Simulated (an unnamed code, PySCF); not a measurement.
B3LYP/LANL2DZ with its ECPs against CAM-B3LYP for Zr(O)2. Each level is taken at its own relaxed geometries (PySCF for B3LYP/LANL2DZ with its ECPs; the unnamed code for the rest; where no basis is named, def2-TZVP with def2 ECPs; correlated levels with the program's default frozen cores; DFT functionals carry a dispersion term only where D3 is named; B3LYP without a tag has the VWN-RPA local term).

The structure compared is the lowest at CAM-B3LYP among those that both levels reach and that pass the checks made (modes over 15 cm⁻¹, clear bonding, no singlet with degenerate open orbitals and, where defined, T1 under 0.022 for singlets or 0.03 for open shells and <S²> within 0.1 of the pure value). Its geometry at B3LYP/LANL2DZ with its ECPs:

```xyz
3

Zr     0.3695     0.3344     0.5140
O      0.9185     0.0276    -1.1790
O     -1.2879    -0.3660     0.6688
```
Charge 0, spin multiplicity 1.

```json
[
 {"quantity": "quintet above singlet (kcal/mol)", "B3LYP/LANL2DZ with its ECPs": "114.2", "r2SCANh": "117.5", "CAM-B3LYP": "?", "MP2": "-"},
 {"quantity": "mean O–Zr bond of the singlet (Å)", "B3LYP/LANL2DZ with its ECPs": "1.806", "r2SCANh": "1.766", "CAM-B3LYP": "?", "MP2": "1.793"},
 {"quantity": "highest mode of the singlet (cm⁻¹)", "B3LYP/LANL2DZ with its ECPs": "914", "r2SCANh": "956", "CAM-B3LYP": "?", "MP2": "872"},
 {"quantity": "harmonic zero-point energy of the singlet (kcal/mol)", "B3LYP/LANL2DZ with its ECPs": "2.98", "r2SCANh": "3.08", "CAM-B3LYP": "?", "MP2": "2.87"}
]
```

**Question.** Estimate the withheld CAM-B3LYP values from the levels shown.

**Answer.** 
- quintet above singlet (kcal/mol), CAM-B3LYP: 119.0
- mean O–Zr bond of the singlet (Å), CAM-B3LYP: 1.765
- highest mode of the singlet (cm⁻¹), CAM-B3LYP: 965
- harmonic zero-point energy of the singlet (kcal/mol), CAM-B3LYP: 3.09

B3LYP/LANL2DZ with its ECPs − CAM-B3LYP: quintet above singlet (kcal/mol) -4.8; mean O–Zr bond of the singlet (Å) +0.041; highest mode of the singlet (cm⁻¹) -51; harmonic zero-point energy of the singlet (kcal/mol) -0.11.

A dash: that level gave no like point that passes the checks.

Energy differences are electronic, without zero-point terms. Open shells are unrestricted. Singlets are restricted at B3LYP/LANL2DZ with its ECPs, MP2. Singlets are unrestricted at r2SCANh, CAM-B3LYP. MP2 started from a stationary point reached with r2SCANh/def2-TZVP with def2 ECPs. Only some starts were tried; other isomers or loose complexes may lie lower. Multiplicity 3 is left out (unconverged or unlike at the two levels, or too high above the lowest end found). Modes are matched by rank, not by symmetry. The multiplicity alone is fixed; the levels may sit in different spatial states. CCSD(T) was run as well, but none of its ends passes the checks.

CAM-B3LYP is itself an approximate functional, so these are differences between two approximations. Differences are taken before rounding.
Like structures have the same bonds, angles within 12° and torsions within 30°; open shells and d-metal species must also agree within 0.045 Å and 12 % in the top mode, and such a diatomic may not be both longer by over 0.015 Å and stiffer by over 3 % at one level, to screen out the grossest mismatches of electronic state.
Spin–orbit coupling is left out, which matters for heavy atoms.
Bonds are judged by distance (1.2 times the sum of covalent radii, 1.32 for bridging hydrogen, 1.5 where pieces are held stiffly; atoms across a flat four-ring of two O, N, S or halogen bridges, and doubly bridged s-block atoms, are not joined).
